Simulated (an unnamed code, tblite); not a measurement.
Cost and result up the ladder for Ga7P6H20⁻, a cluster cut from zinc blende GaP (hydrogen-capped) (33 atoms). Charge -1, multiplicity 1. Geometry: PBE-D4/def2-SVP.

```xyz
33

Ga    0.5745    0.9481    3.6030
Ga    1.2423   -2.5155   -3.3509
Ga    2.0186    1.3970   -0.3477
Ga    0.6153   -1.9316    0.9079
Ga   -2.8813   -0.4388    1.9423
Ga   -1.4517    0.4241   -1.6268
Ga   -1.4832    3.2930    1.0800
P     1.9418   -2.6007   -1.0458
P     1.6539    0.0583    1.6157
P    -1.5564    1.4493    2.6164
P     0.0363   -0.4287   -3.3827
P    -0.2231    2.1974   -0.6860
P    -1.4912   -1.2088    0.0926
H     1.3304    2.2856    4.0120
H     0.4546   -0.2538    4.6399
H     0.1376   -3.6465   -3.5029
H     2.5005   -2.4451   -4.3122
H     3.0377    2.5821   -0.0778
H     2.3382    0.3822   -1.5521
H     0.5577   -3.1978    1.8542
H    -2.8487   -1.5760    3.0532
H    -4.2642    0.0370    1.3181
H    -2.8482    0.6839   -2.3228
H    -0.5869    4.4707    1.6607
H    -2.9291    3.6023    0.4903
H     3.2498   -2.0365   -0.9384
H     2.3069   -3.9727   -0.8402
H     2.9544   -0.4041    2.0086
H    -2.3113    1.9732    3.7188
H     0.9259    0.6127   -3.7885
H    -0.7455   -0.4926   -4.5839
H    -0.1373    3.1192   -1.7823
H    -2.1182   -2.3669   -0.4725
```

The unnamed code on 2 threads of AMD EPYC 7R13 on a shared host and a share (18 GiB) of an NVIDIA H100 80GB HBM3; xTB runs through tblite. Times are rough, summed over both states, and most runs start from the orbitals of an earlier one. PBE0-D4/def2-TZVP serves as the yardstick here, not as an exact answer. The other state is a triplet.

The xTB rows come from tblite. Single mean-field runs in def2-TZVP are fitted with def2-universal-jkfit. HOMO above LUMO, or a gap near zero within one spin, warns that the state may not be the lowest or that an electron is smeared out.

xTB has no spin-polarisation term.

| level | functions | vertical triplet (eV) | difference from PBE0-D4/def2-TZVP (eV) | remarks |
| --- | --- | --- | --- | --- |
| PBE0-D4/def2-TZVP | 678 | 4.98 | 0.00 | HOMO above zero (triplet) |
| PBE-D4/def2-TZVP (with forces) | 678 | 4.26 | -0.71 | HOMO above zero (triplet), gap within one spin near zero (triplet) |
| GFN2-xTB | 137 | 3.98 | -1.00 | – |
| GFN1-xTB | 157 | 4.81 | -0.17 | – |

Estimate how long each takes.

PBE-D4/def2-TZVP (with forces) 68 s; PBE0-D4/def2-TZVP 68 s. On shared hardware such times vary by a factor of up to 3.

Wall times with 33 atoms in the input: PBE-D4/def2-TZVP single point in the unnamed code (2 runs), 12 to 56 s each on one NVIDIA H100 GPU, with 2 threads; PBE0-D4/def2-TZVP single point in the unnamed code (2 runs), 12 to 56 s each on one NVIDIA H100 GPU, with 2 threads. They ran on 2 threads of AMD EPYC 7R13, plus one NVIDIA H100 GPU. The machines and some GPUs were shared, and the unnamed code was a development build.
